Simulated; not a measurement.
Species: Np63+. Configuration: [Ar] 3d10 4s2. All-electron calculation, Dirac Kohn-Sham, PBE, spin-unpolarised, spherical densities, finite nucleus; Fermi nuclear charge, rms radius 5.7436 fm. Program: a radial shooting solver on a logarithmic mesh with Libxc functionals.

Unscreened Slater integrals over Kohn-Sham orbitals (cm^-1). Large and small components are both included. Empty in this configuration: 4p1/2.

\begin{tabular}{lr}
integral & value \\ \hline
F0(4s1/2,4s1/2) & 701530 \\
F0(4s1/2,3d5/2) & 872330 \\
G2(4s1/2,3d5/2) & 87174 \\
F0(4s1/2,3d3/2) & 879100 \\
G2(4s1/2,3d3/2) & 85373 \\
F0(4s1/2,3p3/2) & 854490 \\
G1(4s1/2,3p3/2) & 91596 \\
F0(4s1/2,4p1/2) & 708970 \\
G1(4s1/2,4p1/2) & 464530 \\
F0(3d5/2,3d5/2) & 1479900 \\
F2(3d5/2,3d5/2) & 762600 \\
F4(3d5/2,3d5/2) & 492710 \\
F0(3d5/2,3d3/2) & 1507800 \\
F2(3d5/2,3d3/2) & 770770 \\
G2(3d5/2,3d3/2) & 746790 \\
G4(3d5/2,3d3/2) & 482130 \\
F0(3d5/2,3p3/2) & 1374000 \\
F2(3d5/2,3p3/2) & 655090 \\
G1(3d5/2,3p3/2) & 688180 \\
G3(3d5/2,3p3/2) & 462050 \\
F0(3d5/2,4p1/2) & 891500 \\
G3(3d5/2,4p1/2) & 92172 \\
F0(3d3/2,3d3/2) & 1538000 \\
F2(3d3/2,3d3/2) & 781710 \\
F0(3d3/2,3p3/2) & 1396000 \\
F2(3d3/2,3p3/2) & 651480 \\
G1(3d3/2,3p3/2) & 666800 \\
G3(3d3/2,3p3/2) & 447470 \\
F0(3d3/2,4p1/2) & 899100 \\
G1(3d3/2,4p1/2) & 90361 \\
F0(3p3/2,3p3/2) & 1313600 \\
F2(3p3/2,3p3/2) & 650130 \\
F0(3p3/2,4p1/2) & 872710 \\
G2(3p3/2,4p1/2) & 96579 \\
F0(4p1/2,4p1/2) & 717550 \\
\end{tabular}

The run behind this needed 0.08 s (wall time) on one thread (processor not recorded).
